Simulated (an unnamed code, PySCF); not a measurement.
Gas-phase reaction (SMILES): COB(O)O [methoxyboronic acid] + [H][H] (H2) -> OBO [boronic acid] + CO (CH4O) [methanol]; hydrogen cleaves one B-O bond, a model of a ligand-exchange step.

Each molecule is optimised on its own at B3LYP-D3(BJ)/def2-TZVP (unnamed code), one conformer each, not searched for the lowest. Cores are frozen in the correlated levels unless marked. No spin-orbit coupling. No relativistic terms. Basis-set limits of correlation are two-point, X^-3; Hartree-Fock from the larger set. Thermal terms are rigid-rotor harmonic-oscillator values from B3LYP-D3(BJ) frequencies (unnamed code or PySCF) at 298.15 K and 1 atm. 1 Eh = 627.5095 kcal/mol.

```json
[
 {"species": "COB(O)O", "E, CCSD(T)/CBS(cc-pVTZ,cc-pVQZ) (unnamed code) (Eh)": "-291.51978", "E, wB97M-V/def2-TZVPD (unnamed code) (Eh)": "-291.81969", "H - E (Eh)": "0.08381", "G - E (Eh)": "0.04717"},
 {"species": "[H][H] (H2)", "E, CCSD(T)/CBS(cc-pVTZ,cc-pVQZ) (unnamed code) (Eh)": "-1.17450", "E, wB97M-V/def2-TZVPD (unnamed code) (Eh)": "-1.16077", "H - E (Eh)": "0.01336", "G - E (Eh)": "-0.00144"},
 {"species": "OBO", "E, CCSD(T)/CBS(cc-pVTZ,cc-pVQZ) (unnamed code) (Eh)": "-177.04392", "E, wB97M-V/def2-TZVPD (unnamed code) (Eh)": "-177.22366", "H - E (Eh)": "0.04694", "G - E (Eh)": "0.01791"},
 {"species": "CO (CH4O)", "E, CCSD(T)/CBS(cc-pVTZ,cc-pVQZ) (unnamed code) (Eh)": "-115.60979", "E, wB97M-V/def2-TZVPD (unnamed code) (Eh)": "-115.71687", "H - E (Eh)": "0.05533", "G - E (Eh)": "0.02827"}
]
```

Question: Work out ΔE and ΔH, ΔG, ΔS and the equilibrium constant at 298.15 K at the first level, then ΔH at the second.

Answer: 
1. ΔE = [(-177.04392) + (-115.60979)] - [(-291.51978) + (-1.17450)] = 0.04057 Eh = 25.5 kcal/mol at CCSD(T)/CBS(cc-pVTZ,cc-pVQZ).
2. The terms H - E add up to 0.00510 Eh, so ΔH = (0.04057 + (0.00510))×627.5095 = 28.7 kcal/mol.
3. The terms G - E add up to 0.00045 Eh, so ΔG = 25.7 kcal/mol, and ΔS = (0.00510 - (0.00045))×627509.5/298.15 = 9.8 cal/(mol K).
4. log10 K = -ΔG/(RT ln 10) = -18.8, with RT ln 10 = 1.3642 kcal/mol.
5. At wB97M-V/def2-TZVPD the same steps give ΔE = 25.1 and ΔH = 28.3 kcal/mol, a shift of -0.4 from the first level.
6. These values are not checked against measurement here, since the tables used lack a sound gas-phase enthalpy of formation for at least one species.
